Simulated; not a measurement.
Molecular dynamics of Mg18HC

The input (input.yaml):

```yaml
accuracy: low
crystal:
  lattice:
    - [6.42, 0.0, 0.0]
    - [4.815, 8.339825, 0.0]
    - [0.0, 0.0, 19.21304]
  atoms:
    - { symbol: Mg, position: [0.0, 0.0, 0.052048] }
    - { symbol: Mg, position: [0.5, 0.0, 0.052048] }
    - { symbol: Mg, position: [0.0, 0.3333333, 0.052048] }
    - { symbol: Mg, position: [0.5, 0.3333333, 0.052048] }
    - { symbol: Mg, position: [0.0, 0.6666667, 0.052048] }
    - { symbol: Mg, position: [0.5, 0.6666667, 0.052048] }
    - { symbol: Mg, position: [-0.1666667, 0.2222222, 0.1877121] }
    - { symbol: Mg, position: [0.3333333, 0.2222222, 0.1877121] }
    - { symbol: Mg, position: [-0.1666667, 0.5555556, 0.1877121] }
    - { symbol: Mg, position: [0.3333333, 0.5555556, 0.1877121] }
    - { symbol: Mg, position: [-0.1666667, 0.8888889, 0.1877121] }
    - { symbol: Mg, position: [0.3333333, 0.8888889, 0.1877121] }
    - { symbol: Mg, position: [0.0, 0.0, 0.3233762] }
    - { symbol: Mg, position: [0.5, 0.0, 0.3233762] }
    - { symbol: Mg, position: [0.0, 0.3333333, 0.3233762] }
    - { symbol: Mg, position: [0.5, 0.3333333, 0.3233762] }
    - { symbol: Mg, position: [0.0, 0.6666667, 0.3233762] }
    - { symbol: Mg, position: [0.5, 0.6666667, 0.3233762] }
    - { symbol: C, position: [0.7420164, 0.492641, 0.5119086] }
    - { symbol: H, position: [0.750726, 0.491031, 0.5691614] }
basis:
  ecutwfc: 420.0
kpoints:
  mp_grid: { grid: [2, 2, 1] }
hamiltonian:
  xc: lda
scf:
  occupations: { method: fermi_dirac, width: 0.15 }
  lower_state_search: "off"
md:
  timestep: 0.5
  n_steps: 500
  ensemble: nve
  initial_velocities: zero
  seed: 233076
  initial_site_velocities:
    - { site: 18, velocity: [0.007826, 0.0, -0.009326] }
    - { site: 19, velocity: [0.007826, 0.0, -0.009326] }
  constraints: [{ sites: [0, 1, 2, 3, 4, 5] }]
```

Command:

```bash
$ dft run input.yaml --threads 2 --pin off --max-ram 5120MiB --backend cpu --events-out ev --progress --plain --runs-dir out
```

It starts from an unrelaxed structure (largest force component 1.49 eV/Å).

Output, in part (step lines):

```
md step     0: t =     0.00 fs  T =    55.3 K  F+E_penalty+E_count = -34476.53670246 eV  E_kin = 0.099999 eV  conserved = -34476.43670367 eV  (12 SCF iters)
md step     1: t =     0.50 fs  T =    57.4 K  F+E_penalty+E_count = -34476.54065412 eV  E_kin = 0.103927 eV  conserved = -34476.43672678 eV  (7 SCF iters)
md step     2: t =     1.00 fs  T =    60.7 K  F+E_penalty+E_count = -34476.54660218 eV  E_kin = 0.109815 eV  conserved = -34476.43678705 eV  (8 SCF iters)
md step     3: t =     1.50 fs  T =    64.5 K  F+E_penalty+E_count = -34476.55360149 eV  E_kin = 0.116739 eV  conserved = -34476.43686232 eV  (7 SCF iters)
md step     4: t =     2.00 fs  T =    68.3 K  F+E_penalty+E_count = -34476.56045954 eV  E_kin = 0.123532 eV  conserved = -34476.43692759 eV  (8 SCF iters)
md step     5: t =     2.50 fs  T =    71.4 K  F+E_penalty+E_count = -34476.56612538 eV  E_kin = 0.129161 eV  conserved = -34476.43696462 eV  (3 SCF iters)
md step     6: t =     3.00 fs  T =    73.5 K  F+E_penalty+E_count = -34476.56998448 eV  E_kin = 0.133018 eV  conserved = -34476.43696616 eV  (3 SCF iters)
md step     7: t =     3.50 fs  T =    74.6 K  F+E_penalty+E_count = -34476.57197763 eV  E_kin = 0.135042 eV  conserved = -34476.43693601 eV  (3 SCF iters)
[... lines left out ...]
md step   499: t =   249.50 fs  T =  1372.4 K  F+E_penalty+E_count = -34478.92082155 eV  E_kin = 2.483584 eV  conserved = -34476.43723800 eV  (3 SCF iters)
md step   500: t =   250.00 fs  T =  1385.0 K  F+E_penalty+E_count = -34478.94323974 eV  E_kin = 2.506350 eV  conserved = -34476.43689005 eV  (6 SCF iters)
```

The steps, from the saved trajectory:

```csv
time (fs),T (K),potential energy less start (eV),conserved less start (meV/atom)
0,55,0.000,0.00
8,92,-0.067,-0.01
16,143,-0.160,-0.01
24,220,-0.297,0.00
32,366,-0.563,-0.01
40,632,-1.045,0.00
48,1151,-1.983,0.01
56,2053,-3.616,-0.03
64,2073,-3.652,-0.03
72,2077,-3.660,-0.09
80,2568,-4.549,-0.14
88,1597,-2.788,0.07
96,2231,-3.939,-0.09
104,1494,-2.603,0.00
112,1083,-1.860,0.01
120,1756,-3.079,-0.03
128,2421,-4.282,-0.02
136,2531,-4.481,-0.03
144,1952,-3.432,-0.02
152,1587,-2.771,-0.02
160,1379,-2.396,-0.01
168,1539,-2.687,-0.09
176,1859,-3.266,-0.09
184,2039,-3.590,-0.01
192,2148,-3.787,0.04
200,1904,-3.345,0.01
208,1743,-3.057,-0.14
216,1101,-1.894,-0.11
224,827,-1.397,0.01
232,1095,-1.881,0.02
240,1288,-2.230,-0.01
248,1333,-2.314,-0.06
```

The run went to its last step. The conserved energy stayed within 0.16 meV per atom of its start (net change -0.0093 meV per atom), so the integration is sound. A run of 0.25 ps of so small a system gives no equilibrium averages. Limits of this set-up: coarse k mesh, thin slab, slab without dipole correction, odd electron count without spin, a typed lattice constant that wasn't relaxed here, low accuracy level.

Mean squared displacements from the first frame to the last: Mg 0.13 Å², C 29.80 Å², H 39.46 Å².

Last frame:

```xyz
20
Lattice="6.4200 0.0000 0.0000 4.8150 8.3398 0.0000 0.0000 0.0000 19.2130" Properties=species:S:1:pos:R:3
Mg 0.000 0.000 1.000
Mg 3.210 0.000 1.000
Mg 1.605 2.780 1.000
Mg 4.815 2.780 1.000
Mg 3.210 5.560 1.000
Mg 6.420 5.560 1.000
Mg -0.032 2.181 3.545
Mg 3.281 1.830 3.365
Mg 1.600 4.602 2.999
Mg 4.908 4.669 3.301
Mg 3.187 7.386 3.759
Mg 6.499 7.493 3.517
Mg 0.288 -0.208 5.945
Mg 3.021 0.003 5.856
Mg 1.648 2.782 5.966
Mg 4.400 2.730 6.511
Mg 4.135 5.588 6.200
Mg 6.752 5.415 6.226
C 6.223 4.318 4.457
H 5.911 3.236 4.844
```

The run took 18 min on 2 threads of AMD EPYC 9R45 96-Core Processor (Zen 5), on a shared host, peak memory 1.8 GiB.
